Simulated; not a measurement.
Relaxation of C3H11FSi2 (17 atoms, charge 0, multiplicity 1), to a largest force component of 0.015 eV/Å in at most 40 steps.

The calculation used RKS CAM-B3LYP/STO-3G.

```xyz
17
Properties=species:S:1:pos:R:3
C 1.721 -1.907 -0.137
C 1.263 -0.740 -1.095
C 0.462 0.402 -0.434
F 1.316 0.867 0.624
Si -1.227 0.046 0.169
Si -2.078 2.015 1.071
H 2.321 -2.588 -0.676
H 0.841 -2.378 0.237
H 2.258 -1.461 0.737
H 2.191 -0.316 -1.492
H 0.682 -1.152 -1.910
H 0.456 1.236 -1.121
H -1.291 -1.014 1.185
H -2.105 -0.388 -0.934
H -2.037 3.067 0.056
H -3.491 1.841 1.494
H -1.301 2.470 2.267
```

Where does it end, and by what steps?

It converged. Limits of this set-up: minimal basis. After 7 steps the energy has fallen by 0.523 eV; H14 moved furthest, 0.17 Å.

```
step  energy less start (eV)  largest force component (eV/Å)  accepted
   0                  0.0000                           3.246       yes
   1                 -0.4582                           0.905       yes
   2                 -0.5100                           0.349       yes
   3                 -0.5180                           0.130       yes
   4                 -0.4970                           0.470        no
   5                 -0.5224                           0.045       yes
   6                 -0.5228                           0.035       yes
   7                 -0.5230                           0.005       yes
```

```xyz
17
Properties=species:S:1:pos:R:3
C 1.622 -1.877 -0.106
C 1.275 -0.756 -1.116
C 0.591 0.487 -0.433
F 1.433 0.973 0.593
Si -1.182 0.124 0.195
Si -2.121 1.956 1.092
H 2.208 -2.666 -0.593
H 0.714 -2.330 0.311
H 2.212 -1.463 0.721
H 2.203 -0.417 -1.602
H 0.614 -1.144 -1.905
H 0.514 1.272 -1.221
H -1.143 -0.948 1.156
H -1.942 -0.338 -0.938
H -2.111 3.048 0.155
H -3.489 1.701 1.457
H -1.418 2.377 2.273
```

Whether the end is a true minimum wasn't checked by a vibrational analysis.

Time of the run: 38 s on 1 thread of Arm Neoverse V2, with other jobs on the host, peak memory 0.15 GiB.
